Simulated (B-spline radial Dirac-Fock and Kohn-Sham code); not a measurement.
**Total and shell-resolved photoionisation of Pa³⁺**

System: protactinium as Pa³⁺, [Rn] 5f2.

Calculated with a radial atomic solver, using Dirac-Hartree-Slater photoionisation with all multipoles and Dirac-Fock thresholds.

Computed thresholds (eV): K 112622.6, L1 21143.2, L2 20342.2, L3 16759.5, M1 5401.1, M2 5040.0, M3 4209.6, M4 3639.3, M5 3472.2, N1 1420.7, N2 1258.1, N3 1041.0, N4 780.6, N5 740.6, N6 396.5, N7 386.6, O1 341.5, O2 276.9, O3 227.0, O4 129.3, O5 121.8, O6 28.54, O7 27.92, P1 76.21, P2 55.44, P3 46.58.

```csv
photon energy (eV),total (b),K (%),L (%),M (%),N (%),O (%),P (%)
40.81,6.030e+06,–,–,–,–,100.0,–
80,3.419e+06,–,–,–,–,68.9,31.1
400,953700,–,–,–,37.5,56.4,6.1
413,1.336e+06,–,–,–,56.2,39.6,4.2
1000,2.492e+06,–,–,–,90.0,9.3,0.7
1070,2.362e+06,–,–,–,90.4,9.0,0.6
2160,597900,–,–,–,87.6,11.6,0.9
6140,223900,–,–,76.2,19.8,3.7,0.4
13000,33790,–,–,75.6,19.7,4.2,0.5
17479.3,37370,–,58.0,31.6,8.3,1.8,0.3
30000,14950,–,74.6,19.0,5.0,1.2,0.2
41000,6603,–,75.1,18.7,4.9,1.2,0.2
100000,603.2,–,75.4,18.3,4.9,1.2,0.2
120000,1582,76.7,17.6,4.2,1.1,0.3,0.1
134000,1194,77.2,17.2,4.2,1.1,0.3,0.1
200000,426.7,78.2,16.4,4.0,1.1,0.3,0.0
```

Question: With what power of the photon energy does the total fall between 134000 and 200000 eV?

Answer: As E^-2.57. The non-relativistic Born limit for an s electron far above threshold is E^-3.5; near threshold and at relativistic energies the fall is slower.
